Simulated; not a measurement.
Consider the substitution at a C–Si bond: `O=CO[SiH2]CO` + `OBS` → `OBSCO` + `O=CO[SiH3]`.

Gas-phase electronic energies from the program, PBE0-D4/def2-TZVP geometries. CBS: MP2 limit from def2 TZ/QZ plus the TZ coupled-cluster correction, frozen cores. DFT in def2-TZVPP. Each species was taken in one conformer, which may not be the lowest.

Task: Is it downhill or uphill in electronic energy at CCSD(T)/CBS, and by how much? (Best estimate.)

Result: The calculation gave: Uphill: ΔE = +23.6 kJ/mol.

Task: What do these levels give: B2PLYP, PBE, PBE0, SCS-MP2/def2-TZVPP, CCSD/def2-TZVPP, MP2/def2-QZVPP? (An estimate is asked.)

Result: Computed: B2PLYP 22.3, PBE 19.1, PBE0 22.2, SCS-MP2/def2-TZVPP 21.5, CCSD/def2-TZVPP 26.1, MP2/def2-QZVPP 21.4 kJ/mol.

Largest T1 diagnostic among the species: 0.016.

From PBE to PBE0 (25 % exact exchange), in def2-TZVPP and without D4, ΔE moves by +3.1 kJ/mol.

Wall times of runs on species here: CCSD(T)/def2-TZVPP single point (4 runs), 6 s to 5.6 min each. They ran on 2 to 4 threads of Arm Neoverse V2 (where recorded). Some shared hosts; development build.
